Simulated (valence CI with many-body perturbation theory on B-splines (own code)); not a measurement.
## Hyperfine factors and g values of No LIII

Calculated by relativistic CI+MBPT: four valence electrons over a frozen Dirac-Fock core [Kr] 4d10, radial functions for each j: 8 s, 8 p, 9 d, 9 f, 6 g, 3 h, 2 i, with the one-electron correlation potential Σ1 (screened to all orders), the two-electron term Σ2, the three-electron term Σ3, Breit, model QED; selected single and double excitations, second order for the rest, scaled by the run's own slope (own B-spline code, finite nucleus).

No measured spectrum was set against this ion. As an estimate, large intervals hold to a few tenths of a per cent, small ones and those within an open d or f shell to about a per cent. Core correlation moves these levels by up to 13000 cm⁻¹, and in measured spectra 5 to 20 % of such shifts remained as error; rates that hang on mixing are uncertain with them. Only levels of the ground parity were solved; by the run's estimate the other parity begins above the list, which can be wrong where configurations are misplaced.

A/g_I is the dipole constant over the nuclear g factor μ/I (μ in nuclear magnetons, uniformly magnetised nucleus), B/Q the quadrupole constant per barn. Both hold the static response of the core; the bare values leave it out. Large factors of s and p1/2 electrons are usually good to 5 to 10 %; those of open d and f shells near neutrality can be off by tens of per cent, and small factors of p3/2, d and f electrons come from cancelling terms and can be off by a factor of two or in sign, in half-filled shells by more. B is blank for J = 1/2, where it vanishes, and for nearly pure S terms. Energies count from the lowest level. Levels with J = 0 are left out.

Levels are named by their leading jj configuration (3d3/2^4 stands for four electrons in 3d with j = 3/2), which in mixed levels can hold well under half, so a name can repeat and another be missing. Letters in brackets count levels of one name in rising energy.

| Level | E (cm⁻¹) | g | A/g_I (MHz) | A/g_I bare | B/Q (MHz/b) | B/Q bare |
| --- | --- | --- | --- | --- | --- | --- |
| (4f5/2^4) J=4 | 0 | 0.777 | 20200 | 19600 | -15300 | -14000 |
| (4f5/2^4) J=2 | 51754 | 0.853 | 19300 | 19200 | 13100 | 12000 |
| (4f5/2^3 4f7/2) J=5 [a] | 175840 | 0.942 | 15400 | 15400 | -10700 | -9850 |
| (4f5/2^3 4f7/2) J=4 [a] | 206030 | 0.947 | 16100 | 16300 | -14400 | -13100 |
| (4f5/2^3 4f7/2) J=1 [a] | 218280 | 0.263 | 37700 | 35400 | 3010 | 2710 |
| (4f5/2^3 4f7/2) J=6 [a] | 222140 | 0.964 | 15100 | 15400 | -441 | -501 |
| (4f5/2^3 4f7/2) J=7 | 230300 | 0.980 | 14900 | 15200 | 10500 | 9300 |
| (4f5/2^3 4f7/2) J=3 [a] | 232610 | 0.948 | 16100 | 16300 | -13400 | -12100 |
| (4f5/2^3 4f7/2) J=8 | 235660 | 0.993 | 14700 | 15100 | 21600 | 19300 |
| (4f5/2^3 4f7/2) J=2 [a] | 236200 | 0.776 | 20900 | 20400 | -6470 | -5770 |
| (4f5/2^3 4f7/2) J=3 [b] | 243010 | 1.064 | 11800 | 12400 | 15700 | 14300 |
| (4f5/2^3 4f7/2) J=2 [b] | 255130 | 1.296 | 5670 | 7290 | -6110 | -5790 |
| (4f5/2^3 4f7/2) J=5 [b] | 275160 | 1.046 | 12800 | 13400 | 2900 | 2300 |
| (4f5/2^3 4f7/2) J=4 [b] | 306150 | 1.109 | 10900 | 11700 | 21000 | 18900 |
| (4f5/2^3 4f7/2) J=1 [b] | 329660 | 1.492 | -3000 | -1000 | 5550 | 4980 |
| (4f5/2^3 4f7/2) J=4 [c] | 350980 | 1.082 | 11800 | 12500 | 4320 | 3780 |
| (4f5/2^3 4f7/2) J=6 [b] | 355820 | 1.047 | 13000 | 13700 | 21600 | 19300 |
| (4f5/2^3 4f7/2) J=5 [c] | 378680 | 1.109 | 11600 | 12500 | 33200 | 30100 |
| (4f5/2^2 4f7/2^2) J=6 [a] | 381140 | 1.010 | 13000 | 13300 | -5260 | -4830 |
| (4f5/2^3 4f7/2) J=2 [c] | 381450 | 1.253 | 5600 | 6870 | 15200 | 13800 |
| (4f5/2^3 4f7/2) J=3 [c] | 381530 | 1.141 | 9710 | 10600 | 2730 | 2330 |
| (4f5/2^2 4f7/2^2) J=7 [a] | 406350 | 1.044 | 12500 | 13100 | 2100 | 1750 |
| (4f5/2^2 4f7/2^2) J=8 [a] | 418110 | 1.057 | 12400 | 13000 | 11000 | 9660 |
| (4f5/2^2 4f7/2^2) J=4 [a] | 424760 | 0.995 | 14500 | 14900 | -14000 | -12600 |
| (4f5/2^2 4f7/2^2) J=5 [a] | 428250 | 1.071 | 11200 | 11800 | -4570 | -4310 |
| (4f5/2^2 4f7/2^2) J=2 [a] | 433120 | 0.976 | 14700 | 14900 | 2770 | 2400 |
| (4f5/2^2 4f7/2^2) J=3 [a] | 436490 | 0.957 | 15100 | 15300 | -10800 | -9750 |
| (4f5/2^2 4f7/2^2) J=1 [a] | 446470 | 1.007 | 14300 | 14700 | -1840 | -1720 |
| (4f5/2^2 4f7/2^2) J=2 [b] | 449980 | 1.309 | 3620 | 5040 | 1230 | 1100 |
| (4f5/2^2 4f7/2^2) J=9 | 452020 | 1.030 | 13100 | 13500 | 31900 | 28700 |
| (4f5/2^2 4f7/2^2) J=8 [b] | 456370 | 1.008 | 13700 | 14000 | 16800 | 15300 |
| (4f5/2^2 4f7/2^2) J=4 [b] | 459960 | 1.197 | 7230 | 8250 | 3010 | 2450 |
| (4f5/2^2 4f7/2^2) J=5 [b] | 468360 | 1.035 | 13500 | 14000 | -4680 | -4240 |
| (4f5/2^2 4f7/2^2) J=6 [b] | 469980 | 1.029 | 13100 | 13600 | 352 | 284 |
| (4f5/2^2 4f7/2^2) J=2 [c] | 470450 | 0.724 | 23500 | 23000 | 1340 | 1400 |
| (4f5/2^2 4f7/2^2) J=4 [c] | 479210 | 1.060 | 10800 | 11200 | 15500 | 14100 |
| (4f5/2^2 4f7/2^2) J=3 [b] | 480730 | 1.135 | 8920 | 9670 | 9280 | 8410 |
| (4f5/2^2 4f7/2^2) J=7 [b] | 481020 | 1.036 | 13300 | 13800 | 9920 | 8950 |

The calculation behind this needed 4.4 min (wall time) on one thread of Intel Xeon at 2.3 GHz. The host was shared with other jobs.
